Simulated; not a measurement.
All-electron atom: As+ in [Ar] 3d10 4s2 4p2 (the NIST ground configuration). Calculated with a radial shooting solver on a logarithmic mesh with Libxc functionals: Dirac Kohn-Sham, LDA (Slater exchange, Perdew-Wang correlation), spin-unpolarised, spherical densities, finite nucleus; open shells fill j = l - 1/2 first; Fermi nuclear charge, rms radius 4.0968 fm.

Spin-orbit splittings of the eigenvalues, e(l+1/2) - e(l-1/2), with zeta = 2 splitting/(2l+1) and mean radii in bohr:

shell  occ.  splitting (eV)  zeta (eV)  <r> j=l-1/2  <r> j=l+1/2
2p        6           36.49      24.33       0.1748       0.1785
3p        6           5.036      3.358       0.6107       0.6214
3d       10          0.7313     0.2925       0.6751       0.6799
4p        2          0.3439     0.2292        2.281        2.319

Cost: the calculation behind this took 0.09 s on one thread (processor not recorded).
